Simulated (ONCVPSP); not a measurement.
# Plane-wave convergence, ONCV potential for barium (Ba)

```
Element                 : barium (Ba)
Generator               : ONCVPSP 4.0.1
Type                    : optimised norm-conserving Vanderbilt (ONCV)
Functional              : PBE
Relativity              : scalar-relativistic
Frozen core             : [Xe]
Valence charge          : 2
Reference configuration : 6s0.5 (charge +1.5)
Partial waves           : 6s: rc 3.95 bohr, ncon 4, nbas 7, qcut 1.5 1/bohr, 2 projectors, debl 3.5 Ha; p scattering state at 0.02 Ha: rc 3.50 bohr, ncon 4, nbas 8, qcut 2.3 1/bohr, 2 projectors, debl 1.8 Ha; d scattering state at 0.23 Ha: rc 3.70 bohr, ncon 4, nbas 8, qcut 2.9 1/bohr, 2 projectors, debl 0.45 Ha
Local potential         : polynomial inside 3.35 bohr (lpopt 5, dvloc0 0 Ha)
Core correction         : none
```

In the p channel the program set the typed energies aside and used 0.050, 1.850 Ha. In the d channel the program set the typed energies aside and used -0.364, 0.086 Ha.

Question: For each optimised wave give the share of its norm inside rc, the residual kinetic energy above qcut (Ha) and the cutoffs (Ha) for errors of 10, 1, 0.1 and 0.01 mHa per electron.

Answer:

| wave | norm inside rc | residual KE | 10 mHa | 1 mHa | 0.1 mHa | 0.01 mHa |
| --- | --- | --- | --- | --- | --- | --- |
| 6s | 0.475 | 3.4e-03 | 0.8 | 2.2 | 6.3 | 7.6 |
| s projector 2 | 0.134 | 8.0e-01 | 8.8 | 11.1 | 13.7 | 18.8 |
| p projector 1 | 0.166 | 8.4e-04 | 1.1 | 1.9 | 15.3 | 18.3 |
| p projector 2 | 0.144 | 9.0e-02 | 6.4 | 20.6 | 24.0 | 35.4 |
| d projector 1 | 0.776 | 5.1e-04 | 3.0 | 4.0 | 10.3 | 16.9 |
| d projector 2 | 0.252 | 1.6e-03 | 3.3 | 4.4 | 7.6 | 17.1 |

The occupied waves need 2.2 Ha and 6.3 Ha for 1 and 0.1 mHa. The cutoffs count occupied waves only; projector 2 of the p channel, the hardest unoccupied one, needs 21 Ha at the loose tolerance. Note: no bound ghost flagged; GHOST(+) flagged for p at 48.7 eV, s at 56.7 eV. 1 of 4 tests not solved or not reliable.

Run time: the ONCVPSP run behind this took 5.7 s (wall time) on one thread (processor not recorded).
